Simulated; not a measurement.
Basis sets compared for trans-[CoCl2(en)2]+ (C4H16Cl2CoN4⁺). The state is a singlet with charge 1. Geometry PBE-D4/def2-SVP. The program on 2 threads of AMD EPYC 7R13 on a shared host and a share (18 GiB) of an NVIDIA H100 80GB HBM3; times are rough, and most runs start from earlier orbitals.

Cartesian coordinates in Å:
```
C -1.648 -1.982 -1.142
C -1.739 -2.189 0.360
C 2.143 1.642 0.812
C 1.244 2.529 -0.032
Cl -1.627 1.118 1.081
Cl 1.627 -1.118 -1.081
Co 0.000 0.000 0.000
N -1.310 -0.551 -1.361
N -0.483 -1.655 0.949
N 1.283 0.570 1.379
N 0.510 1.636 -0.967
H -2.141 0.048 -1.210
H -0.974 -0.413 -2.326
H -2.589 -2.268 -1.654
H -0.818 -2.582 -1.568
H -2.575 -1.598 0.785
H -1.895 -3.257 0.619
H 0.303 -2.310 0.789
H -0.600 -1.519 1.964
H 0.712 0.935 2.161
H 1.870 -0.203 1.729
H 2.661 2.218 1.606
H 2.907 1.147 0.180
H 0.486 3.033 0.602
H 1.824 3.306 -0.572
H 1.127 1.327 -1.737
H -0.297 2.137 -1.369
```

Single mean-field runs in def2-TZVP are fitted with def2-universal-jkfit. The restricted singlet is unstable towards broken spin symmetry in Hartree–Fock (as tested in another run); at PBE-D4/def2-SVP, PBE-D4/def2-TZVP, PBE0-D4/def2-SVP, PBE0-D4/def2-TZVP this wasn't settled. No other spin state of charge 1 was run.

```json
{"level": "PBE-D4/def2-SVP", "functions": "259", "energy (Eh)": "-2682.4331", "HOMO (eV)": "-8.72", "LUMO (eV)": "-6.76", "wall time": "3.6 s"}
{"level": "PBE0-D4/def2-SVP", "functions": "259", "energy (Eh)": "-2682.5333", "HOMO (eV)": "-10.99", "LUMO (eV)": "-5.81", "wall time": "3.1 s"}
```

(1) Estimate the rows for PBE-D4/def2-TZVP (with forces), PBE0-D4/def2-TZVP.

Results:

(1) 
```csv
level,functions,energy (Eh),HOMO (eV),LUMO (eV),wall time
PBE-D4/def2-TZVP (with forces),463,-2683.3596,-9.00,-6.99,4.9 s
PBE0-D4/def2-TZVP,463,-2683.4405,-11.16,-5.95,4.2 s
```
